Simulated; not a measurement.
A further run on Ru(C5H4Me)(CO)2(COMe) (C10H10O3Ru).

```yaml
crystal:
  periodic: [false, false, false]
  atoms:
    - {symbol: Ru, position_ang: [-0.281398, 0.153655, -0.399310]}
    - {symbol: C, position_ang: [0.588765, 1.033573, 1.587004]}
    - {symbol: C, position_ang: [1.778368, 1.938526, 1.704801]}
    - {symbol: C, position_ang: [-0.779567, 1.422059, 1.467798]}
    - {symbol: C, position_ang: [-1.605611, 0.232612, 1.467913]}
    - {symbol: C, position_ang: [-0.740846, -0.894993, 1.606391]}
    - {symbol: C, position_ang: [0.607976, -0.417980, 1.636128]}
    - {symbol: H, position_ang: [2.673189, 1.500149, 1.221780]}
    - {symbol: H, position_ang: [2.028839, 2.112213, 2.773141]}
    - {symbol: H, position_ang: [1.585048, 2.924207, 1.239896]}
    - {symbol: H, position_ang: [-1.143611, 2.455360, 1.403879]}
    - {symbol: H, position_ang: [-2.698908, 0.200556, 1.401860]}
    - {symbol: H, position_ang: [-1.057432, -1.944087, 1.617105]}
    - {symbol: H, position_ang: [1.507276, -1.036681, 1.746554]}
    - {symbol: C, position_ang: [1.275720, 0.251082, -1.397156]}
    - {symbol: O, position_ang: [2.296119, 0.368268, -1.954756]}
    - {symbol: C, position_ang: [-1.240974, 1.065234, -1.710208]}
    - {symbol: O, position_ang: [-1.832981, 1.665399, -2.515628]}
    - {symbol: C, position_ang: [-0.971967, -1.585953, -1.337803]}
    - {symbol: C, position_ang: [-0.152868, -2.232235, -2.442450]}
    - {symbol: O, position_ang: [-2.025436, -2.068528, -0.970013]}
    - {symbol: H, position_ang: [-0.672882, -3.129465, -2.833096]}
    - {symbol: H, position_ang: [0.015520, -1.501769, -3.259356]}
    - {symbol: H, position_ang: [0.847641, -2.511180, -2.054474]}
basis:
  gaussian: {orbitals: def2-SVP}
magnetization: {spin_polarized: true, initial_magnetization: 0}
hamiltonian: {xc: {name: B2PLYP}, pseudopotentials: {relativity: none}}
scf: {lower_state_search: off}
output: {forces: true}
```

```sh
$ dft run in.yaml --threads 2 --pin off --events-out ev --progress --plain --max-ram 22528MiB --backend cuda --devices 0, --max-vram 18GiB
```

Output, abridged:

```
Functional definition: B2PLYP
2693 factors; integrals over basis functions are off by at most 1.5e-3 eV
mean field evaluation 1: about -19193.1919 eV, gradient 4.8e1 eV
mean field evaluation 2: about -19193.5691 eV, gradient 4.7e1 eV
mean field evaluation 4: about -19201.6802 eV, gradient 2.2e1 eV
mean field evaluation 8: about -19203.4765 eV, gradient 4.1e-1 eV
mean field evaluation 16: about -19203.4875 eV, gradient 2.1e-3 eV
mean field -19203.48753683 eV, -705.7151503870 hartree, gradient 9.9e-6 eV, S^2 0.000000; 0 other end points of the search recorded, 0 dependent functions left out
13 core orbitals not correlated: weight in the atoms' cores, before any rotation towards them, 1.000 or more for the frozen orbitals, at most 0.000 for the correlated occupied ones
reference -19203.48777108 eV, -705.7151589958 hartree; 42, 42 occupied and 208, 208 virtual orbitals, 2693 factors
second order -82.93275308 eV of doubles, -0.00000000 eV of singles
Total energy: -19225.87961441 eV, -706.5380440605 hartree
Atom 0 at    -0.281398     0.153655    -0.399310 Å, force     0.031754    -0.011710     0.125074 eV/Å
Atom 1 at     0.588765     1.033573     1.587004 Å, force    -0.306859    -0.160036    -0.115066 eV/Å
Atom 2 at     1.778368     1.938526     1.704801 Å, force     0.255908     0.182298     0.103176 eV/Å
Atom 3 at    -0.779567     1.422059     1.467798 Å, force     0.091151     0.018485     0.064388 eV/Å
Atom 4 at    -1.605611     0.232612     1.467913 Å, force     0.032083    -0.039802    -0.055434 eV/Å
Atom 5 at    -0.740846    -0.894993     1.606391 Å, force    -0.014975     0.015582    -0.004360 eV/Å
Atom 6 at     0.607976    -0.417980     1.636128 Å, force    -0.029748     0.023854     0.003862 eV/Å
Atom 7 at     2.673189     1.500149     1.221780 Å, force    -0.253426     0.113148     0.116261 eV/Å
Atom 8 at     2.028839     2.112213     2.773141 Å, force    -0.073989    -0.051837    -0.286083 eV/Å
Atom 9 at     1.585048     2.924207     1.239896 Å, force     0.036417    -0.272457     0.111847 eV/Å
Atom 10 at    -1.143611     2.455360     1.403879 Å, force     0.093525    -0.280441     0.022520 eV/Å
Atom 11 at    -2.698908     0.200556     1.401860 Å, force     0.288804     0.011065     0.041686 eV/Å
Atom 12 at    -1.057432    -1.944087     1.617105 Å, force     0.084082     0.291637    -0.001331 eV/Å
Atom 13 at     1.507276    -1.036681     1.746554 Å, force    -0.241677     0.161936    -0.013079 eV/Å
Atom 14 at     1.275720     0.251082    -1.397156 Å, force     0.739743     0.087134    -0.376758 eV/Å
Atom 15 at     2.296119     0.368268    -1.954756 Å, force    -0.640549    -0.076484     0.325789 eV/Å
Atom 16 at    -1.240974     1.065234    -1.710208 Å, force    -0.478743     0.484184    -0.572265 eV/Å
Atom 17 at    -1.832981     1.665399    -2.515628 Å, force     0.401345    -0.407787     0.528101 eV/Å
Atom 18 at    -0.971967    -1.585953    -1.337803 Å, force    -0.482000    -0.294451     0.159628 eV/Å
Atom 19 at    -0.152868    -2.232235    -2.442450 Å, force     0.210259    -0.102030    -0.229515 eV/Å
Atom 20 at    -2.025436    -2.068528    -0.970013 Å, force     0.515886     0.209656    -0.198876 eV/Å
Atom 21 at    -0.672882    -3.129465    -2.833096 Å, force     0.118350     0.241988     0.114153 eV/Å
Atom 22 at     0.015520    -1.501769    -3.259356 Å, force    -0.080104    -0.206453     0.224605 eV/Å
Atom 23 at     0.847641    -2.511180    -2.054474 Å, force    -0.297236     0.062523    -0.088324 eV/Å
Dipole moment:     0.364992     0.158912     0.610139 e Å
Checks for a lower state left out: starts, cluster_reference, orbital_swaps, neighbouring_geometries, increment
```

Run time 10 s (2 threads of AMD EPYC 7R13 on a shared host and a share (18 GiB) of an NVIDIA H100 80GB HBM3), peak host memory 2.4 GiB.

In the def2 sets Ru takes a core potential; there is no spin–orbit coupling. Correlated methods freeze 13 core orbitals; core or outer-core shells of Ru are correlated, in sets that lack core-valence functions.
